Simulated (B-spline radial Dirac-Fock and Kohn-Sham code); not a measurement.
**Energy-loss ionisation edge M1 of Ho**

System: the Ho atom, [Xe] 4f11 6s2. These are calculated numbers from a radial finite-basis atomic code; the model is the first Born approximation with generalised oscillator strengths from a Dirac-Hartree-Slater potential (longitudinal and transverse terms; continuum final states only, so no white lines or fine structure). The edge is taken at 2128.0 eV (tabulated value).

Generalised oscillator strength df/dE of the whole subshell in 10⁻³ per eV, against momentum transfer:

```csv
q (1/a₀),10 eV above,30 eV above,65 eV above,300 eV above
0.0400,0.351,0.347,0.343,0.299
0.0527,0.351,0.347,0.343,0.299
0.0695,0.351,0.347,0.343,0.299
0.0916,0.351,0.347,0.343,0.299
0.121,0.351,0.347,0.343,0.299
0.159,0.351,0.348,0.343,0.299
0.210,0.352,0.348,0.343,0.299
0.277,0.352,0.348,0.344,0.299
0.365,0.352,0.348,0.344,0.300
0.481,0.353,0.349,0.344,0.300
0.634,0.353,0.349,0.345,0.300
0.836,0.355,0.351,0.346,0.301
1.10,0.358,0.353,0.348,0.303
1.45,0.362,0.357,0.352,0.306
1.91,0.369,0.365,0.359,0.312
2.52,0.381,0.378,0.372,0.321
3.33,0.397,0.401,0.395,0.337
4.39,0.415,0.439,0.434,0.365
5.78,0.424,0.490,0.491,0.409
7.62,0.397,0.527,0.543,0.463
10.0,0.314,0.486,0.519,0.477
13.2,0.191,0.324,0.357,0.367
17.5,0.0777,0.125,0.139,0.160
23.0,0.0135,0.0190,0.0210,0.0265
30.3,0.000209,0.000276,0.000306,0.000438
40.0,0.000615,0.000616,0.000625,0.000685
```

As q goes to zero the values tend to the optical oscillator strength. At 300 eV above the edge the largest value on this grid is at q = 10.0 per a₀; a free electron at rest would take up the loss of 2428 eV at q = 13.4 per a₀, where the Bethe ridge forms once the loss is well above the edge energy.
